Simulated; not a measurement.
Input:

Input:
```yaml
crystal:
  periodic: [false, false, false]
  atoms:
    - {symbol: O, position_ang: [-0.00000000, -0.00000000, -0.11564266]}
    - {symbol: H, position_ang: [0.00000000, 0.00000000, 0.92514126]}
basis:
  gaussian:
    orbitals: def2-TZVPD
hamiltonian:
  xc: {name: PBE0}
total_charge: 2
magnetization: {spin_polarized: true, initial_magnetization: 3}
```

**Question.** Which total energy does the run end on?

**Answer.** -74.10472 Eh (PBE0/def2-TZVPD). The basis has 49 functions.

This state (charge 2, quartet) is run at the relaxed geometry of the species with charge 1 and multiplicity 3.
